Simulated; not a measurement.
Geometry optimisation, RKS BHLYP/def2-SVP.

The input (input.yaml):

```yaml
crystal:
  periodic: [false, false, false]
  atoms:
    - { symbol: C, position_ang: [-1.3255, -0.936, 0.8444] }
    - { symbol: Si, position_ang: [0.2275, 0.0581, 0.8358] }
    - { symbol: Ga, position_ang: [2.4111, -1.5783, 1.6191] }
    - { symbol: Si, position_ang: [0.7219, 0.8207, -1.2297] }
    - { symbol: "N", position_ang: [-0.7049, 1.8346, -1.7921] }
    - { symbol: H, position_ang: [-1.2978, -1.7247, 0.1218] }
    - { symbol: H, position_ang: [-2.1737, -0.2184, 0.5236] }
    - { symbol: H, position_ang: [-1.5378, -1.2602, 1.8458] }
    - { symbol: H, position_ang: [0.1213, 1.2203, 1.7971] }
    - { symbol: H, position_ang: [1.7694, -1.1942, 1.3895] }
    - { symbol: H, position_ang: [1.5321, -2.2109, 0.205] }
    - { symbol: H, position_ang: [0.8114, -0.3262, -2.1212] }
    - { symbol: H, position_ang: [1.8423, 1.6212, -1.2351] }
    - { symbol: H, position_ang: [-0.8486, 2.6052, -1.0413] }
    - { symbol: H, position_ang: [-1.5704, 1.2381, -1.7331] }
basis:
  gaussian: { orbitals: def2-SVP }
hamiltonian:
  xc: { name: BHLYP }
relax:
  f_tol: 0.015
  max_steps: 40
```

Launched with:

```bash
$ dft run input.yaml --threads 2 --pin off --max-ram 3072MiB --backend cpu --events-out ev --progress --plain --runs-dir out
```

Where does it end, and by what steps?

It did not converge within its limit. After 39 steps the energy has fallen by 21.403 eV; H15 moved furthest, 1.95 Å. The start is strongly strained (largest force component 70 eV/Å), so its close contacts needn't be bonds. Parted: Si2–Ga3, Ga3–H10. Joined: Si2–H10.

| step | energy less start (eV) | largest force component (eV/Å) | accepted |
| --- | --- | --- | --- |
| 0 | 0.0000 | 69.907 | yes |
| 2 | -18.8513 | 7.174 | yes |
| 4 | -21.0238 | 0.838 | yes |
| 6 | -21.2509 | 0.219 | yes |
| 8 | -21.2735 | 0.169 | yes |
| 10 | -21.2834 | 0.095 | yes |
| 12 | -21.2858 | 0.075 | yes |
| 14 | -21.2869 | 0.130 | yes |
| 16 | -21.2886 | 0.221 | yes |
| 18 | -21.2921 | 0.305 | yes |
| 20 | -21.2968 | 0.455 | yes |
| 22 | -21.3160 | 0.173 | yes |
| 24 | -21.3359 | 0.316 | yes |
| 26 | -21.3462 | 0.287 | yes |
| 28 | -21.3497 | 0.131 | yes |
| 30 | -21.3550 | 0.241 | yes |
| 32 | -21.3631 | 0.216 | yes |
| 34 | -21.3754 | 0.291 | yes |
| 36 | -21.3970 | 0.252 | yes |
| 38 | -21.4025 | 0.122 | yes |
| 39 | -21.4029 | 0.050 | yes |

```xyz
15
Properties=species:S:1:pos:R:3
C -1.427 -1.291 1.284
Si -0.181 0.100 1.086
Ga 3.029 -1.042 0.200
Si 0.421 0.502 -1.150
N -0.243 2.012 -1.661
H -1.033 -2.219 0.861
H -2.361 -1.048 0.769
H -1.656 -1.461 2.339
H -0.722 1.360 1.666
H 1.065 -0.197 1.855
H 1.597 -1.824 -0.232
H -0.040 -0.529 -2.105
H 1.937 0.479 -1.202
H -0.219 2.815 -1.054
H -0.188 2.293 -2.627
```

The run took 4.8 min on 2 threads of Arm Neoverse V1, with other jobs on the host, peak memory 0.46 GiB.
